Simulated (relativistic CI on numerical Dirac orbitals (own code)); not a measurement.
Judd-Ofelt analysis for Pa³⁺

These numbers are calculated, not measured: Dirac-Coulomb-Breit CI, orbitals from a KLI potential per configuration, QED by a radiative potential, valence Slater integrals scaled by 0.85 (own radial code, finite nucleus).

Configuration 5f2 alone, in intermediate coupling. Take Ω₂ = 2.01, Ω₄ = 3.98, Ω₆ = 2.97 (10⁻²⁰ cm²) and refractive index n = 1.96 as given. A_ED = 64π⁴e²ν³ n(n² + 2)²/[27h(2J + 1)] Σ Ω_λ |U^λ|², in Gaussian units with ν in cm⁻¹, and A_MD is n³ times the free-ion magnetic-dipole rate; a dash marks a rate that is forbidden or under 2 % of the level's free-ion decay.

Emitting level 3F_4 at 12501 cm⁻¹ (radiative decay alone: multiphonon quenching in a host is left out, and the level can lie too high or too low):

```
  To  ν (cm⁻¹)  U² squared  U⁴ squared  U⁶ squared  Free-ion A(M1) (s⁻¹)
3H_4     12501      0.0004      0.0062      0.0280                 0.153
3H_5      8303      0.0598      0.1644      0.6682                 0.347
3F_2      7941      0.0001      0.0182      0.0091                     -
1G_4      5113      0.0882      0.1722      0.4307                  1.22
3F_3      4969      0.0069      0.0104      0.0794                  1.42
3H_6      4400      0.3826      0.3409      0.4457                     -
```

(1) Give the rates, branching ratios and the radiative lifetime.

## Answers

(1) The rates are:

```json
{"To": "3H_4", "λ (nm)": "800", "A_ED (s⁻¹)": "127", "A_MD (s⁻¹)": "1.15", "β (%)": "8.6"}
{"To": "3H_5", "λ (nm)": "1204", "A_ED (s⁻¹)": "944", "A_MD (s⁻¹)": "2.61", "β (%)": "63.4"}
{"To": "3F_2", "λ (nm)": "1259", "A_ED (s⁻¹)": "29.8", "A_MD (s⁻¹)": "0", "β (%)": "2.0"}
{"To": "1G_4", "λ (nm)": "1956", "A_ED (s⁻¹)": "171", "A_MD (s⁻¹)": "9.19", "β (%)": "12.1"}
{"To": "3F_3", "λ (nm)": "2013", "A_ED (s⁻¹)": "21.3", "A_MD (s⁻¹)": "10.7", "β (%)": "2.1"}
{"To": "3H_6", "λ (nm)": "2273", "A_ED (s⁻¹)": "176", "A_MD (s⁻¹)": "0", "β (%)": "11.8"}
```

τ_rad = 6.70e-04 s. Computed level positions enter as ν³, so measured ones would change the rates. For the strongest line (1204 nm) and an assumed effective width Δλ = 44 nm (300 cm⁻¹), the Füchtbauer-Ladenburg formula σ = λ⁴A/(8πcn²Δλ) gives a peak emission cross-section of 1.6 × 10⁻²⁰ cm². The line to 3H_6 has a large U² element and is therefore hypersensitive to the surroundings through Ω₂.

Cost: the run behind this needed 0.26 s of wall time on one thread (processor not recorded).
